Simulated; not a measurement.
Mulliken charges of `O=C=[N][GaH2]` from PBE/def2-TZVPP (PBE0-D4/def2-TZVP geometry).

| atom | x (Å) | y (Å) | z (Å) | charge (e) |
| --- | --- | --- | --- | --- |
| O1 | 0.510 | -2.838 | 0.343 | -0.194 |
| C2 | 0.309 | -1.694 | 0.206 | 0.202 |
| N3 | 0.107 | -0.528 | 0.067 | -0.203 |
| Ga4 | -0.228 | 1.258 | -0.152 | 0.232 |
| H5 | -0.019 | 1.796 | -1.595 | -0.018 |
| H6 | -0.679 | 2.007 | 1.132 | -0.018 |

**Question.** By hand: the dipole of these point charges (1 e Å = 4.8032 D).

**Answer.** Σ q r = (-0.099, 0.539, -0.065) e Å, of length 0.552 e Å = 2.65 D.

**Question.** How does the dipole of the full density compare? (An estimate is asked.)

**Answer.** Computed: (-0.104, 0.570, -0.069) e Å, 2.80 D; the point charges give 0.95 times that, at 0° from its direction.

Point charges leave out the atoms' own dipoles, such as those of lone pairs, and Mulliken's split depends on the basis, so the close match here is no proof of good charges.

Wall-clock times of runs on this molecule (6 atoms): PBE0-D4/def2-TZVPP single point, 1.5 s; PBE0-D4/def2-TZVP relaxation, 9 s; PBE0-D4/def2-TZVP vibrational analysis, 47 s. They ran on 4 threads of Arm Neoverse V1. The hosts were shared, so the times are rough. The program was a development build.
